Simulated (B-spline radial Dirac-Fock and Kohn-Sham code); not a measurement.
Calculated with a radial finite-basis atomic code, using relativistic Hartree-Fock (Dirac-Fock) wave functions, averaged over the configuration.

**Question.** This computed X-ray form factor belongs to an atom or ion in its tabulated ground configuration. Which?

```
sin θ/λ (Å⁻¹)      f₀
         0.05  39.940
         0.12  39.659
         0.26  38.441
         0.33  37.542
         0.42  36.151
         0.54  33.989
         1.44  18.654
         1.84  15.140
         3.83   6.123
```

**Answer.** W³⁴⁺, with 40 electrons in [Kr] 4d4. f₀ tends to the number of electrons as s goes to zero, which the first rows give only roughly, and the rate of fall reflects the nuclear charge, 74.

**Question.** This computed X-ray form factor belongs to an atom or ion in its tabulated ground configuration. Which?

```
sin θ/λ (Å⁻¹)      f₀
          0.1  20.964
          0.3  20.679
          0.4  20.434
         0.45  20.288
          0.6  19.758
            1  17.809
          1.1  17.233
          1.2  16.637
            4   5.821
```

**Answer.** Ta⁵²⁺, with 21 electrons in [Ar] 3d3. f₀ tends to the number of electrons as s goes to zero, which the first rows give only roughly, and the rate of fall reflects the nuclear charge, 73.

**Question.** This computed X-ray form factor belongs to an atom or ion in its tabulated ground configuration. Which?

| sin θ/λ (Å⁻¹) | f₀ |
| --- | --- |
| 0.2 | 47.935 |
| 0.3 | 46.654 |
| 0.4 | 44.949 |
| 0.5 | 42.899 |
| 0.7 | 38.134 |
| 0.8 | 35.603 |
| 1.6 | 19.877 |
| 3.5 | 9.223 |
| 6 | 4.624 |

**Answer.** At³⁶⁺, with 49 electrons in [Kr] 4d10 4f3. f₀ tends to the number of electrons as s goes to zero, which the first rows give only roughly, and the rate of fall reflects the nuclear charge, 85.

**Question.** This computed X-ray form factor belongs to an atom or ion in its tabulated ground configuration. Which?

| sin θ/λ (Å⁻¹) | f₀ |
| --- | --- |
| 0.05 | 7.984 |
| 0.1 | 7.938 |
| 0.4 | 7.086 |
| 0.6 | 6.145 |
| 0.7 | 5.633 |
| 0.8 | 5.120 |
| 1 | 4.160 |
| 3 | 1.193 |
| 5 | 0.665 |

**Answer.** K¹¹⁺, with 8 electrons in [He] 2s2 2p4. f₀ tends to the number of electrons as s goes to zero, which the first rows give only roughly, and the rate of fall reflects the nuclear charge, 19.
